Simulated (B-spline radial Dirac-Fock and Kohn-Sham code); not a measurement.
The N6-O45O45 Auger spectrum of Bk²⁺

System: the Bk²⁺ ion in the configuration [Rn] 5f9, inside a Watson sphere of charge -2 and radius 1.8 Å (a model of the Madelung potential; inside it an electron's potential energy is raised by 16.0 eV).

The computed values come from a radial finite-basis atomic code: Dirac-Fock ΔSCF + Breit + QED. The two-hole levels come from diagonalising the Coulomb interaction among the jj configurations; intensities are independent-particle Coulomb rates. Kinetic energies are from the vacuum level. Correlation and solid-state effects are left out. Open outer shells are spectators and are not coupled to the holes.

| kinetic energy (eV) | J | leading jj holes (weight) | leading LS term (weight) | intensity (%) |
| --- | --- | --- | --- | --- |
| 215.2 | 0 | O4O4 (0.97) | ¹S0 (0.56) | 7.6 |
| 221.1 | 2 | O4O4 (0.99) | ³F2 (0.56) | 21.1 |
| 230.3 | 4 | O4O5 (0.99) | ¹G4 (0.88) | 46.7 |
| 230.8 | 1 | O4O5 (1.00) | ³P1 (1.00) | 1.1 |
| 231.8 | 2 | O4O5 (0.98) | ³P2 (0.51) | 3.4 |
| 234.0 | 3 | O4O5 (1.00) | ³F3 (1.00) | 8.5 |
| 238.8 | 0 | O5O5 (0.97) | ³P0 (0.56) | 0.6 |
| 243.1 | 2 | O5O5 (1.00) | ¹D2 (0.49) | 6.8 |
| 245.2 | 4 | O5O5 (0.99) | ³F4 (0.88) | 4.3 |

The strongest line, by its leading LS label ¹G4, lies at 230.3 eV. The mean weight of the leading component is 0.99 in jj and 0.72 in LS coupling, so jj labels describe these levels better.
